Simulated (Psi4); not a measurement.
Here is a job for Psi4.
```
memory 2 GB

molecule {
1 2
C    -0.00000000   -0.00000000   -0.48312722
N     0.00000000    0.00000000    1.20405279
H    -0.00000000   -0.00000000   -1.59285286
}

set {
  basis 3-21g
  reference uhf
  stability_analysis check
  scf_type pk
}

energy('scf')
print_variables()
```

Q: What does this run give for the nuclear repulsion energy, <S^2>, total energy, number of basis functions?

A: 
```
Quantity                         Value
-------------------------  -----------
nuclear repulsion energy    17.3587 Eh
<S^2>                            0.762
total energy               -91.7359 Eh
number of basis functions           20
```

These values belong to the state on which the SCF converged, which isn't shown to be the lowest.
